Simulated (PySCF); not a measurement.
A series of related molecules.

All values: PBE0/def2-SVPD (PySCF) at GFN2-xTB geometries, gas phase, one conformer each. Core orbitals are frozen in the response; Δα² is half the sum of the squared differences of the principal polarisabilities.

Problem. Rank by polarisability anisotropy Δα, highest first.
A. `[F:1][SiH2:2][NH:3][SiH2:4][CH2:5][CH:6]([F:7])[F:8]` with F1–Si2–N3–Si4 -16°, Si2–N3–Si4–C5 177°, N3–Si4–C5–C6 66°, Si4–C5–C6–F7 -64°
B. `[CH3:1][SiH2:2][NH:3][SiH2:4][F:5]` with C1–Si2–N3–Si4 -25°, Si2–N3–Si4–F5 -176°
C. `[CH2:1]=[N:2][CH2:3][SiH2:4][NH:5][SiH2:6][F:7]` with C1–N2–C3–Si4 105°, N2–C3–Si4–N5 -66°, C3–Si4–N5–Si6 -66°, Si4–N5–Si6–F7 54°
D. `[CH3:1][NH:2][CH2:3][SiH2:4][NH:5][SiH2:6][F:7]` with C1–N2–C3–Si4 -69°, N2–C3–Si4–N5 -162°, C3–Si4–N5–Si6 -173°, Si4–N5–Si6–F7 -177°

Solution. D (4.38 Å³), A (3.34 Å³), C (2.90 Å³), B (1.83 Å³).

Problem. Rank by HOMO–LUMO gap, lowest first.
A. `FC(F)C[SiH2]N[SiH2]F`
B. `C[SiH2]N[SiH2]F`
C. `C=NC[SiH2]N[SiH2]F`
D. `F[SiH2]N[SiH2]CNC`

Solution. D (6.43 eV), C (6.86 eV), B (7.59 eV), A (7.79 eV).

All values together:

```csv
SMILES,change,formula,μ (D),HOMO (eV),LUMO (eV),α (Å³),Δα (Å³),electrons,α per electron (Å³)
C[SiH2]N[SiH2]F,parent,CH8FNSi2,1.77,-7.53,0.06,10.39,1.83,58,0.179
NCC[SiH2]N[SiH2]F,H on C replaced by CH2NH2,C2H11FN2Si2,0.68,-7.08,-0.26,13.55,4.30,74,0.183
CNC[SiH2]N[SiH2]F,H on C replaced by NHCH3,C2H11FN2Si2,2.31,-6.58,-0.15,13.62,4.38,74,0.184
C=NC[SiH2]N[SiH2]F,H on C replaced by N=CH2,C2H9FN2Si2,1.52,-7.19,-0.32,13.29,2.90,72,0.185
F[SiH2]N[SiH2]CC(F)F,H on C replaced by CHF2,C2H8F3NSi2,0.13,-7.76,0.03,12.35,3.34,82,0.151
```

Conformers: `[CH3:1][SiH2:2][NH:3][SiH2:4][F:5]` with C1–Si2–N3–Si4 -25°, Si2–N3–Si4–F5 -176°; `[NH2:1][CH2:2][CH2:3][SiH2:4][NH:5][SiH2:6][F:7]` with H–N1–C2–C3 54° and -64°, N1–C2–C3–Si4 58°, C2–C3–Si4–N5 169°, C3–Si4–N5–Si6 178°, Si4–N5–Si6–F7 -179°; `[CH3:1][NH:2][CH2:3][SiH2:4][NH:5][SiH2:6][F:7]` with C1–N2–C3–Si4 -69°, N2–C3–Si4–N5 -162°, C3–Si4–N5–Si6 -173°, Si4–N5–Si6–F7 -177°; `[CH2:1]=[N:2][CH2:3][SiH2:4][NH:5][SiH2:6][F:7]` with C1–N2–C3–Si4 105°, N2–C3–Si4–N5 -66°, C3–Si4–N5–Si6 -66°, Si4–N5–Si6–F7 54°; `[F:1][SiH2:2][NH:3][SiH2:4][CH2:5][CH:6]([F:7])[F:8]` with F1–Si2–N3–Si4 -16°, Si2–N3–Si4–C5 177°, N3–Si4–C5–C6 66°, Si4–C5–C6–F7 -64°.

Problem. Give the shifts from the parent, `C[SiH2]N[SiH2]F`.

Solution. 
```json
{"SMILES": "NCC[SiH2]N[SiH2]F", "change in μ (D)": "-1.09", "change in HOMO (eV)": "+0.45", "change in LUMO (eV)": "-0.32", "change in mean α (Å³)": "+3.16"}
{"SMILES": "CNC[SiH2]N[SiH2]F", "change in μ (D)": "+0.54", "change in HOMO (eV)": "+0.95", "change in LUMO (eV)": "-0.21", "change in mean α (Å³)": "+3.23"}
{"SMILES": "C=NC[SiH2]N[SiH2]F", "change in μ (D)": "-0.25", "change in HOMO (eV)": "+0.34", "change in LUMO (eV)": "-0.38", "change in mean α (Å³)": "+2.90"}
{"SMILES": "F[SiH2]N[SiH2]CC(F)F", "change in μ (D)": "-1.64", "change in HOMO (eV)": "-0.23", "change in LUMO (eV)": "-0.03", "change in mean α (Å³)": "+1.96"}
```

Run times: 5 timed runs behind this (TDDFT PBE0/def2-SVPD; inputs of 13 to 18 atoms) took 38 s to 1.7 min of wall time each (median 88 s), on one thread of Arm Neoverse N1. The hosts were shared with other jobs, which can slow a run.
